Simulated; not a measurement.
Reactions of CH6BFSi, SMILES `BC(F)[SiH3]`.

Computed with an electronic-structure code on PBE0-D4/def2-TZVP structures; ΔE is electronic, products minus reactants. CBS: MP2 limit from def2 TZ/QZ plus the TZ coupled-cluster correction, frozen cores. This one scheme is used for every species. Functionals use def2-TZVPP. B3LYP here is the variant with VWN-RPA as its local correlation; programs differ in this. Scalar relativity is left out up to krypton. One conformer a species, not always the lowest.

| reaction | CCSD(T)/CBS(def2) (kcal/mol) |
| --- | --- |
| `BC(F)[SiH3]` + `C[O][Zn][O][SiH3]` → `[SiH3][O][Zn][O][SiH3]` + `BC(C)F` | -45.0 |
| `BC(F)[SiH3]` + `C[SiH]([AlH2])Cl` → `[AlH2][SiH]([SiH3])Cl` + `BC(C)F` | ? |
| `BC(F)[SiH3]` + H₂O → `OC(F)[SiH3]` + BH₃ | 19.3 |
| `BC(F)[SiH3]` + `SS` → `FC([SiH3])SS` + BH₃ | 10.7 |

(1) Fill in the missing values. (An estimate is asked.)

Largest T1 diagnostic: 0.016, for `C[O][Zn][O][SiH3]`.

## Answers

(1) The program gave: `BC(F)[SiH3]` + `C[SiH]([AlH2])Cl` → `[AlH2][SiH]([SiH3])Cl` + `BC(C)F`: +5.3 kcal/mol.

Wall-clock times of runs on species here: PBE0-D4/def2-TZVP vibrational analysis (10 runs), 0.8 s to 4.3 min each. They ran on 2 threads of various AMD EPYC and Arm Neoverse processors (where recorded), plus one NVIDIA H100 GPU for 2 of the runs. Some shared hosts and GPUs; development build.
